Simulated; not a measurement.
Isoelectronic series with 52 electrons, all held in the configuration [Kr] 4d10 5s2 5p4, which need not be the ground one along the series. Method: scalar-relativistic Kohn-Sham, LDA (Slater exchange, Perdew-Wang correlation), spin-unpolarised, spherical densities, point nucleus; computed with a radial shooting solver on a logarithmic mesh with Libxc functionals. Total energies (hartree) and mean radii <r> (bohr):

ion,E (hartree),5p,5s
La5+,-8481.3233,1.660,1.487
Tb13+,-11644.2837,1.137,1.061
Ta21+,-15394.7576,0.8815,0.8320
Tl29+,-19775.5685,0.7228,0.6839
Ac37+,-24845.2165,0.6129,0.5782
Bk45+,-30685.6619,0.5314,0.4977
Db53+,-37417.9549,0.4683,0.4334

Time and hardware: 7 timed runs behind this took 0.11 to 0.12 s of wall time each (median 0.11 s), on one thread (processor not recorded).
